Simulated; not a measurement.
Two structures of C2H4BrF, singlet, reached by relaxing down either side of one saddle point (PBE0-D4/def2-TZVP). Energies are electronic, without zero-point energy. Computed with an electronic-structure code (basis: def2-TZVPP and def2-QZVPP); correlated methods freeze the cores. Filled d shells of the heavier atoms are correlated. The def2 sets are not built for correlating such inner shells, so the correlated values are less sure here. Extrapolation: Hartree–Fock as exp(−7.88 √X), correlation as X^−2.97. First:

Br1  (-1.560, -1.503, 0.504)
C2  (-0.496, -0.170, -0.451)
H3  (-0.216, -0.657, -1.385)
F4  (-1.298, 0.888, -0.747)
C5  (0.674, 0.275, 0.372)
H6  (1.238, 1.022, -0.192)
H7  (1.324, -0.571, 0.592)
H8  (0.333, 0.716, 1.309)
(Å)

Second:

Br1  (-1.642, -1.143, 2.259)
C2  (0.045, 0.120, -1.057)
H3  (0.038, -0.808, -1.618)
F4  (-0.874, 0.978, -1.494)
C5  (0.849, 0.401, -0.048)
H6  (0.806, 1.356, 0.460)
H7  (1.586, -0.328, 0.259)
H8  (-0.808, -0.576, 1.240)
(Å)

Problem. Which bonds change from the first to the second?

Solution. C₂H₄BrF (CC(F)Br) → C₂H₃F (C=CF) + HBr; bonds formed: Br1–H8; bonds broken: Br1–C2, C5–H8.

Problem. Give the saddle point's structure and its height above each. (To be estimated.)

Solution. By the calculation: 2.489 eV above the first and 1.573 eV above the second (CCSD(T) at an estimated basis limit (MP2 extrapolated from triple and quadruple zeta, plus CCSD(T) − MP2 in triple zeta)).
```tsv
atom	x (Å)	y (Å)	z (Å)
Br1	-1.6979	-1.1631	1.3188
C2	-0.1749	-0.0062	-0.7905
H3	-0.2827	-0.9918	-1.2298
F4	-0.9729	0.8766	-1.2804
C5	0.7231	0.3337	0.2197
H6	0.8565	1.3924	0.4147
H7	1.5997	-0.3034	0.2924
H8	-0.0508	-0.1380	1.0552
```

T1 diagnostic: at most 0.022.

For scale, one of the runs: CCSD(T)/def2-TZVPP, 197 basis functions, launched by `dft run in.yaml --threads 4 --pin off --events-out ev --progress --plain --max-ram 9574MiB`. Hardware: 4 CPU threads of an Arm Neoverse V2, shared host. Wall time 75 s; peak host memory 2.6 GiB.
